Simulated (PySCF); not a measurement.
## Nd(IV) with different ligands

Computed with PySCF 2.14.0, PBE0, def2-SVP on the ligands, density fitting, scalar-relativistic core potentials, no spin-orbit coupling, vacuum. The metal has lcecp-2-SVP with ECP48. Each complex is relaxed within the symmetry of a template of the same shape. Distances are means of the shortest metal–ligand contacts, charges and spins Mulliken's; removal energies are rigid, with the ligand's formal charge and no counterpoise, so too large; for an anion taken off a cation in vacuum most of it is the attraction of opposite charges, and multiply charged cations can part far more cheaply with an electron moved from ligand to metal. lcecp potentials hold a fixed number of 4f electrons in the core, out of states, spins and gaps. Ligands: NC cyanide bound by N.

| complex | point group | M–first ligand (Å) | charge on M (e) | removal of one first-named ligand (eV) | strongest infrared band, degenerate modes summed (cm⁻¹) | unstable modes (below −25 cm⁻¹) |
| --- | --- | --- | --- | --- | --- | --- |
| [Nd(NC)3]+ | C3v | 2.102 | 1.76 | 14.54 | 2009 | 0 |
| [Nd(OH)3]+ | C3v | 1.979 | 1.57 | 18.01 | 3895 | 0 |
| [Nd(CH3)3]+ | C3h | 2.273 | 1.39 | 15.86 | – | 4 |
| [Nd(NH2)3]+ | Cs | 2.099 | 1.29 | 17.20 | – | 1 |

Task: A further member has point group C3v, M–first ligand (Å) 2.238, charge on M (e) 1.72, removal of one first-named ligand (eV) 14.55, strongest infrared band, degenerate modes summed (cm⁻¹) 2253, unstable modes (below −25 cm⁻¹) 0. Which complex is it?

Result: [Nd(CN)3]+. Other answers can fit too; this one was computed.

Members with unstable modes aren't minima as they stand: saddle points kept by symmetry or, where the modes are soft, flat surfaces and noise. Moved off a saddle point of the template and relaxed again: [Nd(NC)3]+, [Nd(CN)3]+, [Nd(NH2)3]+. One start shape was tried for each, so a minimum needn't be the lowest isomer. Oxidation states forced by the potential, rare, strongly oxidising or of another configuration in reality: [Nd(NC)3]+, [Nd(CN)3]+, [Nd(OH)3]+, [Nd(CH3)3]+, [Nd(NH2)3]+.

Time and hardware: 20 timed runs behind this (inputs of 7 to 13 atoms) took 0.7 s to 4.8 min of wall time each (median 28 s), on 2 threads of various Arm Neoverse and Intel Xeon processors. The hosts were shared with other jobs.
